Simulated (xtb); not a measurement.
xtb input (GFN2-xTB):

```bash
xtb mol.xyz --gfn 2 --ohess tight --chrg 0 --uhf 4
```
mol.xyz:
```
3

Fe     0.64921298     0.01747014    -0.03129304
F     -0.45431407     1.08954956    -0.94075747
F     -0.15839166    -1.13598334     1.04086894
```

End of the output:

```
optimized geometry written to: xtbopt.xyz

           -------------------------------------------------
          | TOTAL ENERGY              -12.646170449770 Eh   |
          | TOTAL ENTHALPY            -12.638650293696 Eh   |
          | TOTAL FREE ENERGY         -12.669784662198 Eh   |
          | GRADIENT NORM               0.000207936982 Eh/α |
          | HOMO-LUMO GAP               7.280273151398 eV   |
           -------------------------------------------------

------------------------------------------------------------------------
------------------------------------------------------------------------
 total:
 SCF:
 ANC optimizer:
 analytical hessian:
```
